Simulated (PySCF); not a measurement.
# Electric field gradients and quadrupole coupling constants

Compound: Ga(NHMe2)Et3, C₈H₂₂GaN.
Geometry (PBE0-D3(BJ)/def2-SVP, Å), atoms numbered from 1 in this order:
```xyz
32
C8H22GaN angstrom
Ga     0.0588   -0.1376   -0.3632
N      0.1365   -0.0498    1.8059
C      0.8585   -1.1864    2.3685
C     -1.1858    0.1340    2.3939
H      0.6848    0.7973    1.9593
H      1.8634   -1.2382    1.9294
H      0.3273   -2.1146    2.1135
H      0.9447   -1.1213    3.4676
H     -1.1435    0.2216    3.4939
H     -1.6527    1.0353    1.9760
H     -1.8192   -0.7269    2.1363
C      2.0309   -0.1203   -0.7387
C      2.3329    0.1654   -2.2093
H      2.4824   -1.0864   -0.4492
H      2.5248    0.6438   -0.1088
H      3.4138    0.1864   -2.4345
H      1.8858   -0.5955   -2.8711
H      1.9217    1.1387   -2.5261
C     -0.8686    1.6037   -0.7269
C     -0.1683    2.8254   -0.1390
H     -1.9217    1.5644   -0.3947
H     -0.9262    1.7068   -1.8256
H     -0.6441    3.7818   -0.4192
H     -0.1522    2.8068    0.9667
H      0.8842    2.8858   -0.4631
C     -0.9751   -1.8268   -0.6813
C     -2.1146   -1.6700   -1.6861
H     -1.3807   -2.2042    0.2766
H     -0.2760   -2.6102   -1.0231
H     -2.6750   -2.6067   -1.8542
H     -2.8450   -0.9109   -1.3602
H     -1.7460   -1.3395   -2.6715
```

Field gradients from the PBE0/pcSseg-1 (pcSseg-2 on Ga) density (PySCF, non-relativistic), principal values in atomic units, ordered |Vxx| ≤ |Vyy| ≤ |Vzz|:

| atom | Vxx | Vyy | Vzz |
| --- | --- | --- | --- |
| Ga1 | -1.2361 | -1.3643 | 2.6004 |
| N2 | 0.3604 | 0.4899 | -0.8503 |

**Question.** Find the asymmetry η = (Vxx − Vyy)/Vzz and the couplings χ = eQV/h (234.96 MHz × Q in barn × V in au), with Q(69Ga) = 0.171 b, Q(14N) = 0.02044 b.

**Answer.** 
| atom | environment | nucleus | η | χzz (MHz) | χxx (MHz) | χyy (MHz) |
| --- | --- | --- | --- | --- | --- | --- |
| Ga1 | gallium bonded to 3 C and N | 69Ga | 0.05 | 104.5 | -49.7 | -54.8 |
| N2 | nitrogen bonded to 2 C, Ga and H | 14N | 0.15 | -4.084 | 1.731 | 2.353 |

**Question.** What is Vzz at Ga1 in SI units (1 au = 9.71736 × 10²¹ V/m²)?

**Answer.** 2.6004 au = 25.269 × 10²¹ V/m².

**Question.** And the gradient at the other heavy atoms, for which no coupling is worked out here?

**Answer.** 
| atom | environment | Vzz (au) | η |
| --- | --- | --- | --- |
| C3 | carbon bonded to N and 3 H | 0.279 | 0.14 |
| C4 | carbon bonded to N and 3 H | 0.278 | 0.14 |
| C12 | carbon bonded to C, Ga and 2 H | -0.176 | 0.32 |
| C13 | carbon bonded to C and 3 H | 0.034 | 0.08 |
| C19 | carbon bonded to C, Ga and 2 H | -0.182 | 0.39 |
| C20 | carbon bonded to C and 3 H | -0.029 | 0.89 |
| C26 | carbon bonded to C, Ga and 2 H | -0.162 | 0.37 |
| C27 | carbon bonded to C and 3 H | 0.034 | 0.07 |

Were the hydrogens deuterons (Q(2H) = 0.00286 b), χzz would run from 188 kHz (H8 and H9) to 246 kHz (H5).

Isolated species at its PBE0-D3(BJ)/def2-SVP geometry (one conformer only). The calculation is non-relativistic, for gallium too. These gradients aren't converged with respect to the basis.

The run behind these numbers computed NMR shieldings as well. On AMD EPYC 9R45, 2 threads, no GPU, shared host with 96 logical CPUs at a one-minute load of 20, this took 53 s wall, 2.1 min CPU (with the writing of density and orbital grids) and 2.8 GiB of memory at its peak.
